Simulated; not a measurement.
Reactions of CH7AlBNSi, SMILES `B[SiH2][CH]1[NH][AlH]1`.

Calculated with an electronic-structure code (gas phase, PBE0-D4/def2-TZVP geometries, no zero-point term in ΔE). CCSD(T)/CBS is the MP2 limit (def2-TZVPP, def2-QZVPP) plus CCSD(T) − MP2 in def2-TZVPP, frozen cores. This one scheme is used for every species. Functionals use def2-TZVPP. Scalar relativity is left out up to krypton. Each species was taken in one conformer, which may not be the lowest.

```
                                                                                    reaction  CCSD(T)/CBS(def2) (kJ/mol)
           `B[SiH2][CH]1[NH][AlH]1` + `CCN[SiH3]` → `BN([SiH3])CC` + `[SiH3][CH]1[NH][AlH]1`                           ?
           `B[SiH2][CH]1[NH][AlH]1` + `N[SiH](F)F` → `BN[SiH](F)F` + `[SiH3][CH]1[NH][AlH]1`                        -160
                 `B[SiH2][CH]1[NH][AlH]1` + `[SiH3]S` → `BS[SiH3]` + `[SiH3][CH]1[NH][AlH]1`                        -120
                         `B[SiH2][CH]1[NH][AlH]1` + CH₃OH → `B[SiH2]OC` + `[CH2]1[NH][AlH]1`                           ?
`B[SiH2][CH]1[NH][AlH]1` + `[CH3][AlH][CH3]` → `B[SiH2][CH2][AlH][CH3]` + `[CH2]1[NH][AlH]1`                          -7
       `B[SiH2][CH]1[NH][AlH]1` + `O[BH][AlH2]` → `B[SiH2][B](O)[AlH2]` + `[CH2]1[NH][AlH]1`                           ?
      `B[SiH2][CH]1[NH][AlH]1` + `[OH][AlH][OH]` → `B[O][AlH][OH]` + `[SiH3][CH]1[NH][AlH]1`                        -168
          `B[SiH2][CH]1[NH][AlH]1` + `C[NH][ZnH]` → `B[N](C)[ZnH]` + `[SiH3][CH]1[NH][AlH]1`                        -191
                `B[SiH2][CH]1[NH][AlH]1` + `N[SiH3]` → `B[SiH2]N[SiH3]` + `[CH2]1[NH][AlH]1`                         -50
                        `B[SiH2][CH]1[NH][AlH]1` + `OBF` → `B[SiH2]OBF` + `[CH2]1[NH][AlH]1`                         -79
```

(1) Fill in the missing values. (An estimate is asked.)

Largest T1 diagnostic: 0.020, for `B[SiH2][B](O)[AlH2]`.

Answers

(1) The calculation gave: `B[SiH2][CH]1[NH][AlH]1` + `CCN[SiH3]` → `BN([SiH3])CC` + `[SiH3][CH]1[NH][AlH]1`: -174.0 kJ/mol; `B[SiH2][CH]1[NH][AlH]1` + CH₃OH → `B[SiH2]OC` + `[CH2]1[NH][AlH]1`: -82.0 kJ/mol; `B[SiH2][CH]1[NH][AlH]1` + `O[BH][AlH2]` → `B[SiH2][B](O)[AlH2]` + `[CH2]1[NH][AlH]1`: +22.3 kJ/mol.

Wall-clock times of runs on species here (5 to 15 atoms): PBE0-D4/def2-TZVPP single point (23 runs), 0.45 to 10 s each on 2 to 4 threads; PBE0-D4/def2-TZVP relaxation (23 runs), 2.6 s to 1.7 min each on 2 to 4 threads; CCSD(T)/def2-TZVPP single point (21 runs), 2.5 s to 24 min each on 2 to 4 threads, plus one NVIDIA H100 GPU for one of the runs; PBE0-D4/def2-TZVP vibrational analysis (19 runs), 11 s to 7.2 min each on 2 to 4 threads. They ran on various AMD EPYC, Arm Neoverse and Intel Xeon processors (where recorded). Some hosts and some GPUs were shared with other jobs. The program was a development build.
